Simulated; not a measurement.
Values are calculated unless marked as measured or tabulated.
Problem. Species: the francium ion Fr44+. Configuration: [Kr] 4d7. Code: a radial shooting solver on a logarithmic mesh with Libxc functionals. Model: scalar-relativistic Kohn-Sham, LB94 model potential, spin-polarised, spherical densities, finite nucleus; open shells are filled with parallel spins first (spin-orbit coupling, left out, can overturn this in heavy ions); Fermi nuclear charge, rms radius 5.6951 fm. Some entries of the table are withheld. Estimate them.

orbital,occ.,eigenvalue (hartree),r(max) (bohr)
1s down,1,-3810.220,0.008947
1s up,1,-3810.214,0.008947
2s up,1,-759.6848,0.05248
2s down,1,-759.6401,0.05248
2p up,3,-654.3474,0.04422
2p down,3,-654.3156,0.04421
3s up,1,-243.4064,0.1478
3s down,1,-243.3698,0.1478
3p up,3,-213.5765,0.1490
3p down,3,-213.5411,0.1490
3d up,5,-185.8499,0.1214
3d down,5,-185.7645,0.1214
4s up,1,-107.4296,0.3183
4s down,1,-107.2256,0.3181
4p up,3,-96.73598,0.3331
4p down,3,-96.52031,0.3329
4d up,5,-85.87205,(1)
4d down,2,-85.67140,(2)
5s up,0,-60.57667,0.5805
5s down,0,-60.45137,0.5808
5p up,0,-55.80469,0.6111
5p down,0,-55.68774,0.6116

Solution. 
(1) 4d up r(max) (bohr): 0.3285
(2) 4d down r(max) (bohr): 0.3282

Timing: the calculation behind this took 0.26 s of wall time on one thread (processor not recorded).
